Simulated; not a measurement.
The numbers below are computed, except where a source is named.
The francium ion Fr4+, 83 electrons, occupied as [Hg] 6p3.

Code: a radial shooting solver on a logarithmic mesh with Libxc functionals. Model: scalar-relativistic Kohn-Sham, r2SCAN, spin-polarised, spherical densities, finite nucleus; open shells are filled with parallel spins first (spin-orbit coupling, left out, can overturn this in heavy ions); meta-GGA in the generalised Kohn-Sham scheme; Fermi nuclear charge, rms radius 5.6951 fm.

Energy parts (eV):
| part | energy |
|---|---|
| total | -659814.23 |
| kinetic | 759052.96 |
| electron-nucleus | -1653475.89 |
| Hartree | 246232.44 |
| exchange-correlation | -11623.74 |

Orbitals (lengths in bohr, moments of r in powers of bohr; <r^-3> diverges for s and p1/2; r(90%) holds 90 % of the orbital's charge):
| orbital | occ. | eigenvalue (eV) | <r^-3> | r(90%) |
|---|---|---|---|---|
| 1s up | 1 | -101469.5 | - | 0.0273 |
| 1s down | 1 | -101469.3 | - | 0.0273 |
| 2s up | 1 | -18630.30 | - | 0.0970 |
| 2s down | 1 | -18630.28 | - | 0.0970 |
| 2p up | 3 | -15757.86 | 37610 | 0.0935 |
| 2p down | 3 | -15757.77 | 37610 | 0.0935 |
| 3s up | 1 | -4639.814 | - | 0.235 |
| 3s down | 1 | -4639.764 | - | 0.235 |
| 3p up | 3 | -3827.045 | 8946 | 0.245 |
| 3p down | 3 | -3826.975 | 8946 | 0.245 |
| 3d up | 5 | -3057.747 | 1038 | 0.230 |
| 3d down | 5 | -3057.674 | 1038 | 0.230 |
| 4s up | 1 | -1161.445 | - | 0.501 |
| 4s down | 1 | -1161.306 | - | 0.501 |
| 4p up | 3 | -894.3501 | 2274 | 0.541 |
| 4p down | 3 | -894.2111 | 2274 | 0.541 |
| 4d up | 5 | -603.0754 | 237.7 | 0.580 |
| 4d down | 5 | -602.9160 | 237.8 | 0.580 |
| 4f up | 7 | -287.4638 | 51.01 | 0.621 |
| 4f down | 7 | -287.2858 | 51.03 | 0.621 |
| 5s up | 1 | -265.9771 | - | 1.06 |
| 5s down | 1 | -265.5717 | - | 1.06 |
| 5p up | 3 | -187.0840 | 482.2 | 1.21 |
| 5p down | 3 | -186.8091 | 480.8 | 1.21 |
| 5d up | 5 | -99.0809 | 38.56 | 1.52 |
| 5d down | 5 | -98.5802 | 38.97 | 1.50 |
| 6s up | 1 | -67.9438 | - | 2.40 |
| 6s down | 1 | -64.3582 | - | 2.36 |
| 6p up | 3 | -49.0735 | 81.02 | 2.83 |
| 6p down | 0 | -44.7444 | 84.95 | 2.82 |

The highest occupied level is 6p up at -49.073 eV. Summed over all electrons, <r^2> = 43.88 bohr^2, which gives a Langevin (diamagnetic) susceptibility term of -34.8 x 10^-6 cm^3/mol. The density falls to 0.001 e/bohr^3 at r = 3.55 bohr. The spin density at the nucleus is -50.10 e/bohr^3 (1s -4.05, 2s 1.84, 3s 2.63, 4s 2.51, 5s 9.97, 6s -63.00). The electron density at the nucleus is 4.457e+06 e/bohr^3 (large components only). For comparison, the ionisation energy in NIST's Atomic Spectra Database is 50 eV (theoretical). In exact Kohn-Sham theory the highest level is minus the ionisation energy, but local and semilocal functionals leave it too shallow, through self-interaction and a potential that decays too fast; potentials with the right tail come closer. Spin moment in Bohr magnetons: 3.

The run behind this took 0.35 s (wall time) on one thread (processor not recorded).
